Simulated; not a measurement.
Born–Oppenheimer molecular dynamics of BFH6O2Si (11 atoms, charge 0, multiplicity 1). It starts at the highest image of a converged band. Of that band: Neighbouring images differ by up to 1.8 eV, so the band resolves the path poorly. A vibrational analysis at the climbing image gives one clearly imaginary mode, 568i cm⁻¹: a first-order saddle point.

Method: RHF/6-31G*.

```
ensemble                      : NVE (velocity Verlet)
time step                     : 0.5 fs
steps asked                   : 200
starting velocities drawn for : 100 K
seed                          : 2153
```

First frame:

```xyz
11
Properties=species:S:1:pos:R:3
B -0.252 0.502 -0.312
F 1.618 -0.084 2.359
O 0.878 -0.264 -0.258
H 0.784 -1.087 -0.726
O -1.349 0.017 -0.983
H -1.941 -0.555 -0.514
Si -0.245 2.361 0.556
H -1.087 2.330 1.772
H 1.110 2.814 0.921
H -0.837 3.343 -0.380
H 1.632 -0.193 1.446
```

(1) What does the run give?

(2) What happens to the structure?

(3) How do temperature and energy run in time?

## Answers

(1) All steps were run.

```yaml
steps_done: 200
time_covered: 100 fs
mean_temperature_over_the_second_half: 166 K
spread_of_the_potential_energy_over_the_second_half: 13.2 meV per atom
mean_potential_energy_of_the_second_half_above_the_start: -6.9 meV per atom
```

The conserved energy stayed within 0.054 meV per atom of its start (net change 0.021 meV per atom), so the integration is sound. The kinetic energy rose, since the run started high on the potential surface and went downhill. It ends in pieces (BH5O2Si + FH), so much of that is their flight and rotation, not heat. A run of 0.1 ps of so small a system gives no equilibrium averages. The orbitals stay closed-shell, which can raise the energy where a bond breaks towards radicals; this wasn't checked here.

(2) Between its relaxed ends the band would form B1–Si7, F2–H11 and break B1–F2, Si7–H11. These pairs go: B1–Si7 2.05 → 2.07 Å, F2–H11 0.92 → 0.91 Å, B1–F2 3.31 → 3.45 Å, Si7–H11 3.29 → 3.48 Å. In the last frame they stand as after the step (other bonds may differ from the relaxed reactants and products). It ends as BH5O2Si + FH. Pairs count as bonded within 1.25 times the sum of covalent radii (0.12 Å more for H–H). Another seed would give other details.

(3) 
```tsv
time (fs)	T (K)	potential energy less start (eV)	conserved less start (meV/atom)
0	100	0.000	0.00
5	58	0.050	0.03
10	36	0.075	0.05
15	84	0.019	0.02
20	116	-0.019	0.01
25	176	-0.088	0.03
30	314	-0.249	0.03
35	398	-0.346	0.01
40	361	-0.304	0.01
45	240	-0.162	0.03
50	139	-0.045	0.03
55	78	0.026	0.03
60	53	0.055	0.04
65	75	0.030	0.02
70	83	0.020	0.01
75	68	0.038	0.04
80	109	-0.010	0.04
85	212	-0.130	0.02
90	322	-0.258	0.01
95	406	-0.356	0.01
100	345	-0.285	0.02
```

Time of the run: 5.7 min on 1 thread of Arm Neoverse V1, on a shared host, peak memory 0.16 GiB.
